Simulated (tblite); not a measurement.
All values are computed: GFN2-xTB (tblite) harmonic vibrations without scaling, gas phase. This tight-binding method is rough: wavenumbers can miss measured ones by several per cent, in bad cases by 10 to 20. Modes of hydrogen on silicon can be 10 to 20 % off. One conformer each. Thermal functions are those of the rigid rotor and harmonic oscillator, without mixing of conformers.

Task: Order these by their ideal-gas entropy at 200 K and 1 bar, highest first (J/(mol K)).
A. `CCCCOC(=S)O[SiH3]`
B. `FC(F)(COC)S(=O)(=O)Cl`
C. `CC(C)P1CCSCC1`
D. `C([C@@](SC)(C)[SiH3])C#C`
E. `CC[C@@H]1CC[P@@](C)(=S)C1`
F. `C1=CC=PC=C1`
G. `COCP(C)N1C=CC=C1`

Result: A (411.2), B (402.7), G (393.2), D (384.3), E (376.5), C (371.0), F (270.0).

```
                   SMILES  atoms  mass (u)  symmetry number  modes under 300 cm⁻¹  ZPE (kJ/mol)  S translation (J/(mol K))  S rotation  S vibration      S     Cp
        CCCCOC(=S)O[SiH3]     21    164.03                1                    10         422.8                      164.2       125.5        121.6  411.2  142.5
    COCC(F)(F)S(=O)(=O)Cl     15    193.96                1                    10         234.8                      166.3       122.7        113.7  402.7  139.4
           COCP(C)n1cccc1     22    157.07                1                    10         461.8                      163.6       121.7        107.9  393.2  136.8
   C#CC[C@@](C)([SiH3])SC     20    144.04                1                    11         400.9                      162.5       119.1        102.6  384.3  146.0
CC[C@@H]1CC[P@@](C)(=S)C1     24    162.06                1                    10         539.5                      164.0       121.9         90.5  376.5  134.8
            CC(C)P1CCSCC1     24    162.06                1                     9         537.0                      164.0       121.2         85.9  371.0  135.8
                 c1ccpcc1     11     96.01                2                     1         214.3                      157.5       100.3         12.3  270.0   61.2
```

Entropies and Cp are for 200 K and 1 bar.

Run times: 5 of the runs behind this (GFN2-xTB harmonic vibrations; inputs of 11 to 24 atoms) took 0.21 to 1.7 s of wall time each (median 1.3 s), on one thread of various Arm Neoverse and Intel Xeon processors. The hosts were shared, so the times are rough.
